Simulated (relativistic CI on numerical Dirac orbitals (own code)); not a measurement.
Sg LXIII: q coefficients and field-shift factors

Method of calculation: Dirac-Coulomb-Breit CI, orbitals from a KLI potential per configuration, derivatives by finite differences, unscaled Slater integrals, QED left out (own radial code, finite nucleus).

Configuration list (outside the closed core [Ar] 3d10): 4s2 4p6 4d8, 4s2 4p6 4d7 4f, 4s2 4p5 4d9, 4s2 4p4 4d10, 4s2 4p5 4d8 4f, 4s 4p6 4d9, 4s 4p6 4d8 4f, 4p6 4d10. Levels of other configurations are missing.

With x = (α/α₀)² − 1 an excitation energy changes as ω = ω₀ + qx; K = 2q/ω₀ is the relative enhancement. Terms are leading LS components, so labels can repeat. The field-shift factor is F = δν/δ⟨r²⟩ for the transition from the lowest level.

Lowest level 4s2 4p6 4d8 3F_4.

```tsv
Level	ω₀ (cm⁻¹)	q (cm⁻¹)	F (GHz/fm²)
4s2 4p6 4d8 1D_2	47302	1774	-2.05
4s2 4p6 4d8 1S_0	162965	8579	3.98
4s2 4p6 4d8 3F_3	914247	972900	176
4s2 4p6 4d8 3P_2	966382	974800	176
4s2 4p6 4d8 3P_1	990748	976800	179
4s2 4p6 4d8 1G_4	993087	969500	179
4s2 4p6 4d8 3F_2	1869230	1.948e+06	350
4s2 4p6 4d8 3P_0	2000352	1.949e+06	358
4s2 4p6 4d7 4f 3G°_4	2790253	24490	304
4s2 4p6 4d7 4f 5G°_5	2812910	31000	306
4s2 4p6 4d7 4f 3F°_3	2824307	36320	306
4s2 4p6 4d7 4f 3P°_2	2827447	27620	304
4s2 4p6 4d7 4f 3F°_2	2841001	30900	302
```

At this charge energies of transitions that change n are usually good to better than 1 %, and those within a shell (Δn = 0) to a few per cent.

Q: Which transition from the lowest level has the largest |K|?

A: 4s2 4p6 4d8 3F_3 at 914247 cm⁻¹, K = 2.13.
